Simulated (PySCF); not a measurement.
C5H5F, SMILES F/C=C/C=C=C. Atoms are numbered in the order given.

```xyz
11

C     -0.7751    -2.6384     0.0000
C      0.1321    -1.6964     0.0000
C      1.0434    -0.7431     0.0000
C      0.8026     0.7061     0.0000
C     -0.4015     1.2873     0.0000
F     -0.5427     2.6166     0.0000
H     -1.1718    -3.0533     0.9350
H     -1.1718    -3.0533    -0.9350
H      2.0963    -1.0511     0.0000
H      1.6801     1.3584     0.0000
H     -1.3581     0.7560     0.0000
```
Charge 0, spin multiplicity 1.

The structure is a stationary point at B3LYP-D3(BJ)/def2-SVP. The structure was generated by enumeration; whether it is a known compound was not checked. One conformer was computed; it need not be the lowest.

Two levels are set side by side: PBE/pcSseg-1 (PySCF) and PBE0/pcSseg-1 (PySCF). GIAO shifts against CFCl3 (¹⁹F), TMS (¹H), TMS (¹³C) at the same level; non-relativistic, no solvent, atoms listed together averaged. Differences are taken from unrounded values.

```tsv
quantity	PBE0
δ(¹³C) of C1 (ppm)	85.8
δ(¹³C) of C2 (ppm)	226.5
δ(¹³C) of C3 (ppm)	92.1
δ(¹³C) of C4 (ppm)	111.7
δ(¹³C) of C5 (ppm)	167.1
δ(¹⁹F) of F6 (ppm)	-121.1
δ(¹H) of H7, H8 (ppm)	5.64
δ(¹H) of H9 (ppm)	5.84
δ(¹H) of H10 (ppm)	5.62
δ(¹H) of H11 (ppm)	7.53
```

What does PBE give, and how far is it from PBE0? (An estimate is asked for; the answer gives what the named calculation found.)


```tsv
quantity	PBE	PBE minus PBE0
δ(¹³C) of C1 (ppm)	83.7	-2.1
δ(¹³C) of C2 (ppm)	222.9	-3.6
δ(¹³C) of C3 (ppm)	91.2	-0.9
δ(¹³C) of C4 (ppm)	109.6	-2.1
δ(¹³C) of C5 (ppm)	166.5	-0.6
δ(¹⁹F) of F6 (ppm)	-124.4	-3.3
δ(¹H) of H7, H8 (ppm)	5.57	-0.07
δ(¹H) of H9 (ppm)	5.80	-0.04
δ(¹H) of H10 (ppm)	5.47	-0.15
δ(¹H) of H11 (ppm)	7.55	0.03
```

Rough cost on one machine, each run with all the roots and properties that it gave: PBE0 against PBE within a factor of 2.
